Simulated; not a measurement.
Results of a calculation; reference values are marked as such.
Q: Ionisation of Np, [Rn] 5f4 6d1 7s2, to Np+, [Rn] 5f4 6d1 7s1, under several functionals. Scalar-relativistic Kohn-Sham, spin-polarised, spherical densities, point nucleus; open shells are filled with parallel spins first (spin-orbit coupling, left out, can overturn this in heavy ions); a radial shooting solver on a logarithmic mesh with Libxc functionals. The NIST Atomic Spectra Database gives 6.266 eV (measured). Rank these functionals by the error of their Delta-SCF ionisation energy: exchange-only PBE; LDA (Slater exchange, Perdew-Zunger correlation); exchange-only B88; B86b exchange with PBE correlation; BP86; PBEsol; PW91; LDA (Slater exchange, VWN5 correlation); PBE.

A: From best to worst: BP86 6.306 eV (+0.041); PW91 6.158 eV (-0.108); B86b exchange with PBE correlation 6.129 eV (-0.137); PBE 6.121 eV (-0.145); LDA (Slater exchange, VWN5 correlation) 6.425 eV (+0.159); PBEsol 6.103 eV (-0.162); LDA (Slater exchange, Perdew-Zunger correlation) 6.467 eV (+0.201); exchange-only PBE 5.394 eV (-0.872); exchange-only B88 5.256 eV (-1.010). Open shells are spherical and high-spin; term and fine-structure splittings are not resolved. Spin-orbit splitting is averaged out at the scalar-relativistic level.

Cost: 18 timed runs behind this took 0.5 to 0.54 s of wall time each (median 0.52 s), on one thread (processor not recorded).
